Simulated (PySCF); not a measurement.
One molecule, one basis, several functionals.

C₃H₄O₂SSi.
SMILES: `C1(O[Si@H](C=O)C1)=S`

Torsions of this conformer, `[O:1]=[CH:2][Si@@H:3]1[CH2:4][C:5](=[S:6])[O:7]1`: O1–C2–Si3–C4 -109°.

PySCF, pcSseg-1 basis, density fitting, gas phase, PBE0-D3(BJ)/def2-SVP geometry. One functional is left out:

```
functional  exact exchange (%)  HOMO energy (eV)  LUMO energy (eV)  dipole moment (D)
      BP86                   0             -5.74             -3.57              1.982
      OPBE                   0             -5.62             -3.39              2.087
       PBE                   0             -5.63             -3.47              1.971
     B97-2                  21             -6.52             -2.53              2.211
      PBE0                  25             -6.76             -2.47              2.214
```

Predict the row of mPW1PW91 (25 % exact exchange) by straight lines through the other rows, and check it.

```csv
property,line,computed,computed − line,"PBE0 (25 %), for comparison"
HOMO energy (eV),-6.73,-6.79,-0.06,-6.76
LUMO energy (eV),-2.42,-2.48,-0.06,-2.47
dipole moment (D),2.228,2.215,-0.013,2.214
```

Which of these properties follows the share of exact exchange most closely, and which least?

Most closely the HOMO energy, least the dipole moment; the correlations over the tabulated rows are HOMO energy -0.995, LUMO energy 0.990, dipole moment 0.919. The HOMO energy moves by -0.427 eV for every 10 %. Functionals with the same share still differ in their other parts: at 0 % BP86 and OPBE differ by 0.12 eV in it.

Wall time of the runs with 11 atoms in the input: B97-2/pcSseg-1 NMR shielding, 14 s; PBE0/pcSseg-1 NMR shielding, 14 s; mPW1PW91/pcSseg-1 NMR shielding, 15 s; BP86/pcSseg-1 NMR shielding, 23 s; PBE/pcSseg-1 NMR shielding, 23 s; OPBE/pcSseg-1 NMR shielding, 23 s. They ran on one thread of Arm Neoverse V1. Each time covers all that its run computed. The hosts were shared with other jobs, which can slow a run.
